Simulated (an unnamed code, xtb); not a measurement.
One start relaxed at several levels (xtb for GFN2-xTB, else the unnamed code in def2-TZVP with def2 ECPs; the unnamed code runs restricted): Pb3S3, start arrangement: pentagonal pyramid, atoms in the order Pb-S-Pb-S-Pb-S.

```xyz
6

Pb    -0.1831     1.4407    -1.6117
S     -2.0533     0.6973    -0.0673
Pb    -1.1816    -1.2126     1.3566
S      1.2273    -1.6497     0.6922
Pb     1.8444    -0.0098    -1.1423
S      0.3462     0.7339     0.7725
```
Charge 0, spin multiplicity 1.

Bonds are judged by distance (1.2 times the sum of covalent radii, 1.32 for bridging hydrogen, 1.5 where pieces are held stiffly; atoms across a flat four-ring of two O, N, S or halogen bridges, and doubly bridged s-block atoms, are not joined).

```json
[
 {"level": "GFN2-xTB", "first stationary point": "minimum", "lowering from it (kcal/mol)": "0.0", "final structure": "three-dimensional, 7 bonds (2 Pb with 2 neighbours, 1 Pb with 3 neighbours, 2 S with 2 neighbours, 1 S with 3 neighbours)", "point group": "Cs", "Pb–Pb bonds (Å)": "-", "Pb–S bonds (Å)": "2.443 to 2.749", "S–S bonds (Å)": "-", "lowest mode (cm⁻¹)": "30", "rough cost (core-s, shared machine)": "-"},
 {"level": "PBE0-D3(BJ)", "first stationary point": "minimum", "lowering from it (kcal/mol)": "0.0", "final structure": "(withheld)", "point group": "(withheld)", "Pb–Pb bonds (Å)": "(withheld)", "Pb–S bonds (Å)": "(withheld)", "S–S bonds (Å)": "(withheld)", "lowest mode (cm⁻¹)": "54", "rough cost (core-s, shared machine)": "2000"}
]
```

**Question.** Estimate the withheld PBE0-D3(BJ) entries.

**Answer.** 
- PBE0-D3(BJ), final structure: three-dimensional, 9 bonds (3 Pb with 3 neighbours, 1 S with 2 neighbours, 1 S with 3 neighbours, 1 S with 4 neighbours)
- PBE0-D3(BJ), point group: C1
- PBE0-D3(BJ), Pb–Pb bonds (Å): 3.074
- PBE0-D3(BJ), Pb–S bonds (Å): 2.455 to 2.938
- PBE0-D3(BJ), S–S bonds (Å): 2.106

Spin–orbit coupling is left out, which matters for heavy atoms. The multiplicity was held at 1; other spin states were not compared, and one may lie lower.
GFN2-xTB: Another start of this set ends 0.92 kcal/mol lower at this level (planar, 6 bonds (3 Pb with 2 neighbours, 3 S with 2 neighbours); D3h).
PBE0-D3(BJ): Another start of this set ends 42.0 kcal/mol lower at this level (three-dimensional, 8 bonds (1 Pb with 2 neighbours, 2 Pb with 3 neighbours, 1 S with 2 neighbours, 2 S with 3 neighbours); C2v).
